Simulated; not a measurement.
`C[Se]BCl` + `C[NH][GeH3]` → `CNBCl` + `C[Se][GeH3]`  (redistribution)

Program: an electronic-structure code. Geometries: PBE0-D4/def2-TZVP. ΔE: electronic, gas phase. CCSD(T)/CBS is the MP2 limit (def2-TZVPP, def2-QZVPP) plus CCSD(T) − MP2 in def2-TZVPP, frozen cores. DFT in def2-TZVPP. For Ge, Se outer-core shells are correlated without core-valence functions, which leaves a few kJ/mol of doubt a bond. Scalar relativity is left out up to krypton. One conformer a species, not always the lowest.

`C[Se]BCl`:

Z-matrix (Å, degrees):
```
C
Se 1 1.951
H 1 1.088 2 108.7
H 1 1.088 2 109.0 3 120.2
H 1 1.088 2 108.7 3 -119.7
B 2 1.903 1 99.9 3 -120.1
Cl 6 1.746 2 119.7 1 -180.0
H 6 1.191 2 120.9 1 -0.0
```

`C[NH][GeH3]`:

Z-matrix (Å, degrees):
```
C
N 1 1.450
H 1 1.100 2 114.8
H 1 1.094 2 110.2 3 121.9
H 1 1.094 2 109.5 3 -120.8
Ge 2 1.838 1 118.0 3 67.0
H 2 1.010 1 111.6 3 -66.0
H 6 1.549 2 113.3 1 -56.3
H 6 1.536 2 107.2 1 -177.3
H 6 1.537 2 107.0 1 63.0
```

`CNBCl`:

Z-matrix (Å, degrees):
```
C
N 1 1.445
H 1 1.094 2 111.4
H 1 1.094 2 111.4 3 121.0
H 1 1.090 2 109.2 3 -119.5
B 2 1.381 1 126.0 3 119.4
H 2 1.009 1 115.0 3 -60.6
Cl 6 1.771 2 119.6 1 -180.0
H 6 1.192 2 121.5 1 0.0
```

`C[Se][GeH3]`:

```xyz
9

C     1.414    0.763   -0.276
Se    0.955   -1.103    0.087
Ge   -1.360   -0.783    0.274
H     0.939    1.100   -1.196
H     2.496    0.796   -0.393
H     1.121    1.396    0.560
H    -1.974   -2.158    0.566
H    -1.922   -0.211   -1.040
H    -1.668    0.199    1.418
```

Q: Is it downhill or uphill in electronic energy at CCSD(T)/CBS, and by how much? (An estimate is asked.)

A: The calculation gave: Downhill: ΔE = -122.4 kJ/mol.

Q: What do these levels give: BHLYP-D4, CAM-B3LYP-D4, B2PLYP, BLYP, MP2/CBS(def2), CCSD/CBS(def2)? (Estimate.)

A: Computed: BHLYP-D4 -135.6, CAM-B3LYP-D4 -133.0, B2PLYP -127.6, BLYP -129.3, MP2/CBS(def2) -121.2, CCSD/CBS(def2) -125.3 kJ/mol.

Largest T1 diagnostic among the species: 0.012.

Leaving LDA and LC-ωPBE aside and taking each functional with its dispersion term where it has one, the values, not all of them listed here, spread over 14.2 kJ/mol, from BHLYP-D4 to revPBE-D4. LDA lies −3.7 kJ/mol from PBE without D4. From r2SCAN to r2SCAN0 (25 % exact exchange), in def2-TZVPP and without D4, ΔE moves by −4.0 kJ/mol.

Wall-clock times of runs on species here (8 to 10 atoms): LC-wPBE/def2-TZVPP single point (2 runs), 2 to 2.3 s each on 4 threads; PBE-D4/def2-TZVPP single point (4 runs), 1.9 to 3.6 s each on 2 to 4 threads; BHLYP-D4/def2-TZVPP single point (4 runs), 2.4 to 6 s each on 2 to 4 threads; B3LYP-D4/def2-TZVPP single point (4 runs), 3.5 to 6.5 s each on 2 to 4 threads; PBE0-D4/def2-TZVP relaxation (4 runs), 18 to 76 s each on 2 to 4 threads; PBE0-D4/def2-TZVP vibrational analysis (4 runs), 91 s to 2.8 min each on 2 to 4 threads. The processor was Arm Neoverse V1 (where recorded). Some hosts were shared, so the times are rough. The program was a development build.
